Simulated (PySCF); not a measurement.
CaCl$_{2}$, triplet, geometry from GFN2-xTB (such geometries of metal compounds can be far from the true shape) (a higher spin typed on purpose: for a closed-shell molecule this is an excited state).

Here is a job for PySCF.
```python
from pyscf import gto, scf, dft

mol = gto.M(
    atom='''
Ca    0.430953   -1.370442   -0.060155
Cl    0.643528    1.127626   -0.862254
Cl   -1.150532    0.484659    0.933024
''',
    basis='aug-pcseg-1',
    charge=0,
    spin=2,
    verbose=4,
)

mf = dft.UKS(mol)
mf.xc = 'm062x'
mf = mf.density_fit(auxbasis='def2-universal-jkfit')
mf.kernel()
mf.analyze()
```

Task: What does this run give for the <S^2>, total energy, dipole moment, number of basis functions, nuclear repulsion energy?

Result: 
| Quantity | Result |
|---|---|
| <S^2> | 2.006 |
| total energy | -1597.8792 Eh |
| dipole moment | 3.13 D |
| number of basis functions | 87 |
| nuclear repulsion energy | 195.1137 Eh |

These values belong to the state on which the SCF converged, which isn't shown to be the lowest.
